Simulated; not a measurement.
Task: Ionisation ladder of berkelium, from Bk I to Bk XXII. Each ion is in the ground configuration listed by NIST, and IE = E(next ion) - E(this ion). All-electron calculation, scalar-relativistic Kohn-Sham, r2SCAN, spin-polarised, spherical densities, finite nucleus; open shells are filled with parallel spins first (spin-orbit coupling, left out, can overturn this in heavy ions); meta-GGA in the generalised Kohn-Sham scheme; Fermi nuclear charge, rms radius 5.82 fm (estimated from 0.836 A^(1/3) + 0.57 fm). Program: a radial shooting solver on a logarithmic mesh with Libxc functionals.

species        configuration  IE, Delta-SCF (eV)  -e(HOMO) (eV)     HOMO
Bk I            [Rn] 5f9 7s2               5.874          1.413  5f down
Bk II           [Rn] 5f9 7s1              12.182          7.633  5f down
Bk III              [Rn] 5f9              21.800         15.134  5f down
Bk IV               [Rn] 5f8                   ?         28.656  5f down
Bk V                [Rn] 5f7              58.216         49.785    5f up
Bk VI               [Rn] 5f6              75.667         66.726    5f up
Bk VII              [Rn] 5f5              94.065         84.671    5f up
Bk VIII             [Rn] 5f4                   ?         103.51    5f up
Bk IX           [Hg] 5f6 6p3              133.20         115.25    5f up
Bk X            [Hg] 5f6 6p2                   ?         132.04    5f up
Bk XI           [Hg] 5f5 6p2              163.06         152.51    5f up
Bk XII          [Hg] 5f4 6p2              184.60         173.71    5f up
Bk XIII         [Hg] 5f3 6p2              206.81         194.05    6p up
Bk XIV          [Hg] 5f2 6p2              220.68         212.88    6p up
Bk XV           [Hg] 5f2 6p1              236.42         228.75    6p up
Bk XVI              [Hg] 5f2              268.68         256.75    5f up
Bk XVII             [Hg] 5f1              292.92         280.75    5f up
Bk XVIII                [Hg]                   ?         334.46       6s
Bk XIX    [Xe] 4f14 5d10 6s1              364.30         355.68    6s up
Bk XX         [Xe] 4f14 5d10              505.17         490.94       5d
Bk XXI         [Xe] 4f14 5d9              534.57         520.19  5d down
Bk XXII        [Xe] 4f14 5d8              564.26         549.76  5d down

Estimate the withheld Delta-SCF values.

Result: Bk IV: 36.086 eV (NIST 36.0); Bk VIII: 123.37 eV (NIST 114); Bk X: 142.22 eV (NIST 147); Bk XVIII: 342.99 eV (NIST 339).

Timing: 23 timed runs behind this took 0.29 to 0.44 s of wall time each (median 0.35 s), on one thread (processor not recorded).
